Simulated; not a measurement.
Reactions of `[CH3][GeH]([NH2])[CH]=O`.

Program: an electronic-structure code. Geometries: PBE0-D4/def2-TZVP. ΔE: electronic, gas phase. CCSD(T)/CBS is the MP2 limit (def2-TZVPP, def2-QZVPP) plus CCSD(T) − MP2 in def2-TZVPP, frozen cores. This one scheme is used for every species. Double bonds are as drawn, so ΔE can hold a change between cis and trans. Functionals use def2-TZVPP. B3LYP here is the variant with VWN-RPA as its local correlation; programs differ in this. Elements past krypton have def2 core potentials. For Ge, Se, Sn outer-core shells are correlated without core-valence functions, which leaves a few kJ/mol of doubt a bond. Scalar relativity is left out up to krypton. Each species was taken in one conformer, which may not be the lowest.

```json
{"reaction": "`[CH3][GeH]([NH2])[CH]=O` + H₂S → `[CH3][GeH]([NH2])[SH]` + `C=O`", "B3LYP-D4 (kJ/mol)": "-71", "PBE0-D4 (kJ/mol)": "-74"}
{"reaction": "`[CH3][GeH]([NH2])[CH]=O` + H₂ → `[CH3][GeH2][CH]=O` + NH₃", "B3LYP-D4 (kJ/mol)": "-17", "PBE0-D4 (kJ/mol)": "-20"}
{"reaction": "`[CH3][GeH]([NH2])[CH]=O` + `[AlH2]/[CH]=C/Cl` → `[CH3][GeH]([NH2])[Cl]` + `O=C/C=[CH]/[AlH2]`", "B3LYP-D4 (kJ/mol)": "-160", "PBE0-D4 (kJ/mol)": "-161"}
{"reaction": "`[CH3][GeH]([NH2])[CH]=O` + `[OH][SnH2][SeH]` → `C[O][SnH2][SeH]` + `[NH2][GeH2][CH]=O`", "B3LYP-D4 (kJ/mol)": "89", "PBE0-D4 (kJ/mol)": "94"}
{"reaction": "`[CH3][GeH]([NH2])[CH]=O` + `N[Si](N)(F)F` → `[NH2][GeH2][CH]=O` + `CN[Si](N)(F)F`", "B3LYP-D4 (kJ/mol)": "74", "PBE0-D4 (kJ/mol)": "76"}
{"reaction": "`[CH3][GeH]([NH2])[CH]=O` → `C[C](=N)[GeH2][OH]`", "B3LYP-D4 (kJ/mol)": "-14", "PBE0-D4 (kJ/mol)": "-15"}
{"reaction": "`[CH3][GeH]([NH2])[CH]=O` + BH₃ → `[BH2][GeH]([CH3])[NH2]` + `C=O`", "B3LYP-D4 (kJ/mol)": "0", "PBE0-D4 (kJ/mol)": "-6"}
{"reaction": "`[CH3][GeH]([NH2])[CH]=O` + HCl → `[CH3][GeH]([Cl])[CH]=O` + NH₃", "B3LYP-D4 (kJ/mol)": "-82", "PBE0-D4 (kJ/mol)": "-83"}
{"reaction": "`[CH3][GeH]([NH2])[CH]=O` + NH₃ → `[CH3][GeH]([NH2])[NH2]` + `C=O`", "B3LYP-D4 (kJ/mol)": "-27", "PBE0-D4 (kJ/mol)": "-26"}
```

(1) Give the CCSD(T)/CBS values in the same order. (Best estimate.)

Largest T1 diagnostic: 0.015, for `C=O`.

## Answers

(1) Computed: -73, -15, -161, 97, 82, -17, -6, -77, -32 kJ/mol.

Wall-clock times of runs on species here (2 to 12 atoms): PBE0-D4/def2-TZVPP single point (21 runs), 0.05 to 12 s each on 2 to 4 threads; CCSD(T)/def2-QZVPP single point (6 runs), 0.15 to 10 s each on 2 threads; PBE0-D4/def2-TZVP relaxation (21 runs), 0.15 s to 5.6 min each on 2 to 4 threads; CCSD(T)/def2-TZVPP single point (21 runs), 0.1 s to 7.1 min each on 2 to 4 threads, plus one NVIDIA H100 GPU for one of the runs. They ran on various AMD EPYC, Arm Neoverse and Intel Xeon processors (where recorded). Some hosts and some GPUs were shared, and the program was a development build.
